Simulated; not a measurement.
Cl$_{3}$Se (SMILES Cl[Se+](Cl)Cl), charge +1, singlet, at a GFN2-xTB geometry.

Here is a job for the program.
Input:
```yaml
crystal:
  periodic: [false, false, false]
  atoms:
    - {symbol: Se, position_ang: [-0.17104784, 0.20735202, 0.48711478]}
    - {symbol: Cl, position_ang: [-1.49710513, -1.14549165, -0.46172271]}
    - {symbol: Cl, position_ang: [0.20006690, 1.62349849, -1.04445615]}
    - {symbol: Cl, position_ang: [1.63913392, -0.89271087, 0.53194930]}
basis:
  gaussian:
    orbitals: 6-31G*
hamiltonian:
  xc: r2scan
total_charge: 1
```

Problem. What does this run give for the number of basis functions, total energy?

Solution. 
```json
{
 "number_of_basis_functions": "92",
 "total_energy": "-3781.375982 Ha"
}
```
